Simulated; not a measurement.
Reactions of GaH5P2, SMILES `P[PH][GaH2]`.

Computed with an electronic-structure code on PBE0-D4/def2-TZVP structures; ΔE is electronic, products minus reactants. CCSD(T)/CBS adds triple-zeta CCSD(T) − MP2 to the extrapolated MP2 energy (def2 sets, frozen cores). This one scheme is used for every species, atoms too. Functionals use def2-TZVPP. Open shells (•) are unrestricted, without spin–orbit coupling. Spin–orbit coupling would lower the free atoms: clearly for Ga. Bonds to Ga are less sure, by a few kJ/mol each and by 10 to 20 or more in all where they break to atoms, as the def2 sets lack core-valence functions. Scalar relativity is left out up to krypton. Each species was taken in one conformer, which may not be the lowest. Close contacts that the SMILES don't draw, and that count in the energies: Ga···S 2.53 Å in `S[PH][GaH2]`.

```tsv
reaction	PBE-D4 (kJ/mol)	ωB97M-V (kJ/mol)	PBE0-D4 (kJ/mol)	CCSD(T)/CBS(def2) (kJ/mol)
`P[PH][GaH2]` + `CCN[SiH3]` → `CCN([SiH3])P` + `[PH2][GaH2]`	26	8	23	16
`P[PH][GaH2]` + H₂ → `PP` + `[GaH3]`	46	27	41	41
`P[PH][GaH2]` + H₂ → `[PH2][GaH2]` + PH₃	-4	-23	-11	-14
`P[PH][GaH2]` + `C=N` → `C=[N][GaH2]` + `PP`	26	19	30	25
`P[PH][GaH2]` + H₂S → `S[PH][GaH2]` + PH₃	-14	-18	-12	-14
`P[PH][GaH2]` → Ga• + 5 H• + 2 P•	1969	1980	1950	1963
```

Largest T1 diagnostic: 0.017, for `C=[N][GaH2]`.

Wall times of runs on species here (2 to 15 atoms): PBE-D4/def2-TZVPP single point (12 runs), 0.1 to 12 s each on 2 to 4 threads, plus one NVIDIA H100 GPU for one of the runs; PBE0-D4/def2-TZVP vibrational analysis (11 runs), 0.15 s to 5 min each on 2 to 4 threads. They ran on various AMD EPYC, Arm Neoverse and Intel Xeon processors (where recorded). Some hosts and some GPUs were shared, and the program was a development build.
